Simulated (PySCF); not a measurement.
Input for PySCF:
```python
from pyscf import gto, scf, cc

mol = gto.Mole()
mol.atom = '''
    S    -0.00000000   -0.00000000   -0.95002097
    S     0.00000000    0.00000000    0.95002097
'''
mol.basis = 'def2-sv(p)'
mol.spin = 2
mol.verbose = 4
mol.build()

mf = scf.UHF(mol)
mf.kernel()

mycc = cc.CCSD(mf)
mycc.kernel()
print('E(CCSD) = %.10f' % mycc.e_tot)
```

Task: Predict the SCF-reference <S^2> from CCSD/def2-SV(P) (PySCF).

Result: 2.026

Task: What is the computed MP2 correlation energy (CCSD/def2-SV(P))?

Result: -0.2522 Eh

These values belong to the state on which the SCF converged, which isn't shown to be the lowest.
